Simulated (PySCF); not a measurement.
**Dipole moment and polarisability of Ga(TeMe2)Cl3**

Compound: Ga(TeMe2)Cl3, C₂H₆Cl₃GaTe.
Geometry (PBE0-D3(BJ)/def2-SVP, Å), atoms numbered from 1 in this order:
```
atom  x, y, z in Å
Ga1    0.557    0.803   -1.838
Te2    0.642    0.769    0.867
C3     1.036   -1.332    1.012
C4    -1.493    0.595    0.951
H5     0.452   -1.830    0.227
H6     0.762   -1.683    2.015
H7     2.110   -1.475    0.836
H8    -1.783   -0.215    0.269
H9    -1.808    0.399    1.983
H10   -1.895    1.549    0.587
Cl11   2.603    0.771   -2.517
Cl12  -0.578    2.622   -2.158
Cl13  -0.574   -1.025   -2.212
```

Level: CAM-B3LYP/def2-SVPD (PySCF), static field, nuclei fixed, core orbitals frozen in the response. The polarisability tensor in these axes (au):

```
x   132.34  -4.88  -4.60
y    -4.88 129.82  -6.77
z    -4.60  -6.77 139.18
```

Q: Give the principal values, the mean and the anisotropy Δα = √{½[(α1 − α2)² + (α2 − α3)² + (α1 − α3)²]}.

A: Principal values 122.13, 136.09 and 143.12 au; mean 133.78 au = 19.82 Å³ = 22.06 × 10⁻⁴⁰ C²·m²/J; Δα = 18.51 au (14 % of the mean).

Q: What is the dipole moment, and where does it point?

A: (-0.67, -1.51, 6.73) D, 6.93 D in size, pointing from the negative to the positive side. Measured along this direction, the outermost atoms are Cl11 at the negative end and H6 at the positive end.

Q: In TDDFT the mean static polarisability is Σ f/ω² over all singlet excitations (ω in hartree). How much of it do the 15 lowest give? Their energies (eV) and oscillator strengths: 5.09, 0.0008; 5.87, 0.2338; 6.38, 0.1809; 6.44, 0.0008; 6.68, 0.0286; 6.72, 0.0092; 6.88, 0.0381; 6.90, 0.0267; 6.98, 0.0781; 7.00, 0.0323; 7.03, 0.0052; 7.19, 0.0286; 7.20, 0.0084; 7.22, 0.0246; 7.37, 0.0001.

A: They add up to 12.62 au, 9.4 % of the 133.78 au; the largest single term is 5.02 au, from the state at 5.87 eV. Terms in order: 0.02, 5.02, 3.29, 0.01, 0.47, 0.15, 0.59, 0.42, 1.19, 0.49, 0.08, 0.41, 0.12, 0.35, 0.00 au. Higher excitations give the rest. The strengths listed sum to 0.696.

Q: Find the Langevin capture rate constant for NO+ (29.998 u) meeting this molecule (333.785 u), k = 2.342 × 10⁻⁹ cm³/s × √(α in Å³ / reduced mass in u).

A: The reduced mass is 27.52 u, so k = 1.99 × 10⁻⁹ cm³/s. The formula leaves out the permanent dipole, which adds to the capture rate.

Q: What depolarisation ratio follows for Rayleigh scattering of linearly polarised light, taking the static tensor?

A: ρ = 3Δα²/(45ᾱ² + 4Δα²) = 1027.7/(805391 + 1370.2) = 0.00127.

Q: In a dilute gas of rigid molecules at 250 K, how does the orientational term μ²/3kT compare with the electronic polarisability?

A: In Gaussian units μ²/3kT = 464.17 Å³ against 19.82 Å³, a ratio of 23.41; the Debye molar polarisation (4π/3)N_A(α + μ²/3kT) is 1220.9 cm³/mol, leaving out the vibrational part.

Q: What molar refraction does this α imply?

A: Lorentz–Lorenz: R = (4π/3)N_A α = 2.5225 cm³/(mol·Å³) × 19.82 Å³ = 50.0 cm³/mol, in the limit of long wavelengths.

Isolated species at its PBE0-D3(BJ)/def2-SVP geometry, gas phase. Atoms past krypton carry effective core potentials; spin–orbit coupling is left out. The calculation is non-relativistic apart from the core potentials, for gallium too.

Run time: the TDDFT CAM-B3LYP/def2-SVPD run behind this (13 atoms in its input) took 9 min (wall time) on one thread of Intel Xeon Platinum 8259CL, with a peak memory of 1.6 GiB. The host was shared with other jobs.
